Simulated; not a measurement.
Results of a calculation; reference values are marked as such.
Species: Mc I. Configuration: [Rn] 5f14 6d9 7s2 7p3 7d1 (a chosen configuration; the ground configuration is not known).

Code: a radial shooting solver on a logarithmic mesh with Libxc functionals. Model: Dirac Kohn-Sham, revPBE, spin-unpolarised, spherical densities, point nucleus; open shells fill j = l - 1/2 first.

Energy parts (eV):
total: -1393870.55
kinetic: 2131911.96
electron-nucleus: -3994346.30
Hartree: 488948.05
exchange-correlation: -20384.26

Orbitals (lengths in bohr, moments of r in powers of bohr):
[
 {"orbital": "1s1/2", "occ.": "2", "eigenvalue (eV)": "-208213.9", "<1/r>": "209.5", "small-component weight": "2.25e-01"},
 {"orbital": "2s1/2", "occ.": "2", "eigenvalue (eV)": "-42925.91", "<1/r>": "56.60", "small-component weight": "5.60e-02"},
 {"orbital": "2p1/2", "occ.": "2", "eigenvalue (eV)": "-41559.52", "<1/r>": "56.01", "small-component weight": "5.61e-02"},
 {"orbital": "2p3/2", "occ.": "4", "eigenvalue (eV)": "-28800.28", "<1/r>": "29.68", "small-component weight": "4.11e-02"},
 {"orbital": "3s1/2", "occ.": "2", "eigenvalue (eV)": "-11570.34", "<1/r>": "19.40", "small-component weight": "1.96e-02"},
 {"orbital": "3p1/2", "occ.": "2", "eigenvalue (eV)": "-10977.81", "<1/r>": "19.15", "small-component weight": "1.96e-02"},
 {"orbital": "3p3/2", "occ.": "4", "eigenvalue (eV)": "-7873.808", "<1/r>": "12.14", "small-component weight": "1.51e-02"},
 {"orbital": "3d3/2", "occ.": "4", "eigenvalue (eV)": "-7076.213", "<1/r>": "12.04", "small-component weight": "1.50e-02"},
 {"orbital": "3d5/2", "occ.": "6", "eigenvalue (eV)": "-6570.887", "<1/r>": "11.09", "small-component weight": "1.41e-02"},
 {"orbital": "4s1/2", "occ.": "2", "eigenvalue (eV)": "-3357.955", "<1/r>": "8.134", "small-component weight": "7.69e-03"},
 {"orbital": "4p1/2", "occ.": "2", "eigenvalue (eV)": "-3080.693", "<1/r>": "7.963", "small-component weight": "7.56e-03"},
 {"orbital": "4p3/2", "occ.": "4", "eigenvalue (eV)": "-2188.211", "<1/r>": "5.595", "small-component weight": "5.85e-03"},
 {"orbital": "4d3/2", "occ.": "4", "eigenvalue (eV)": "-1797.821", "<1/r>": "5.428", "small-component weight": "5.61e-03"},
 {"orbital": "4d5/2", "occ.": "6", "eigenvalue (eV)": "-1659.810", "<1/r>": "5.089", "small-component weight": "5.28e-03"},
 {"orbital": "4f5/2", "occ.": "6", "eigenvalue (eV)": "-1148.591", "<1/r>": "4.880", "small-component weight": "4.92e-03"},
 {"orbital": "4f7/2", "occ.": "8", "eigenvalue (eV)": "-1107.631", "<1/r>": "4.754", "small-component weight": "4.78e-03"},
 {"orbital": "5s1/2", "occ.": "2", "eigenvalue (eV)": "-903.5959", "<1/r>": "3.734", "small-component weight": "2.96e-03"},
 {"orbital": "5p1/2", "occ.": "2", "eigenvalue (eV)": "-781.1922", "<1/r>": "3.597", "small-component weight": "2.83e-03"},
 {"orbital": "5p3/2", "occ.": "4", "eigenvalue (eV)": "-520.8603", "<1/r>": "2.685", "small-component weight": "2.13e-03"},
 {"orbital": "5d3/2", "occ.": "4", "eigenvalue (eV)": "-354.5123", "<1/r>": "2.486", "small-component weight": "1.88e-03"},
 {"orbital": "5d5/2", "occ.": "6", "eigenvalue (eV)": "-318.8161", "<1/r>": "2.346", "small-component weight": "1.75e-03"},
 {"orbital": "5f5/2", "occ.": "6", "eigenvalue (eV)": "-120.8449", "<1/r>": "1.996", "small-component weight": "1.32e-03"},
 {"orbital": "5f7/2", "occ.": "8", "eigenvalue (eV)": "-112.9188", "<1/r>": "1.944", "small-component weight": "1.27e-03"},
 {"orbital": "6s1/2", "occ.": "2", "eigenvalue (eV)": "-183.6746", "<1/r>": "1.678", "small-component weight": "9.26e-04"},
 {"orbital": "6p1/2", "occ.": "2", "eigenvalue (eV)": "-138.5772", "<1/r>": "1.555", "small-component weight": "8.20e-04"},
 {"orbital": "6p3/2", "occ.": "4", "eigenvalue (eV)": "-80.2435", "<1/r>": "1.168", "small-component weight": "5.44e-04"},
 {"orbital": "6d3/2", "occ.": "4", "eigenvalue (eV)": "-29.9608", "<1/r>": "0.9297", "small-component weight": "3.53e-04"},
 {"orbital": "6d5/2", "occ.": "5", "eigenvalue (eV)": "-24.8765", "<1/r>": "0.8652", "small-component weight": "3.10e-04"},
 {"orbital": "7s1/2", "occ.": "2", "eigenvalue (eV)": "-23.2413", "<1/r>": "0.6565", "small-component weight": "1.78e-04"},
 {"orbital": "7p1/2", "occ.": "2", "eigenvalue (eV)": "-12.6699", "<1/r>": "0.5474", "small-component weight": "1.24e-04"},
 {"orbital": "7p3/2", "occ.": "1", "eigenvalue (eV)": "-6.1919", "<1/r>": "0.3895", "small-component weight": "6.31e-05"},
 {"orbital": "7d3/2", "occ.": "1", "eigenvalue (eV)": "-0.6924", "<1/r>": "0.1395", "small-component weight": "5.61e-06"},
 {"orbital": "7d5/2", "occ.": "0", "eigenvalue (eV)": "-0.6458", "<1/r>": "0.1304", "small-component weight": "4.70e-06"}
]

The highest occupied level is 7d3/2 at -0.692 eV. The density falls to 0.001 e/bohr^3 at r = 4.60 bohr.

Timing: the calculation behind this took 0.4 s on one thread (processor not recorded).
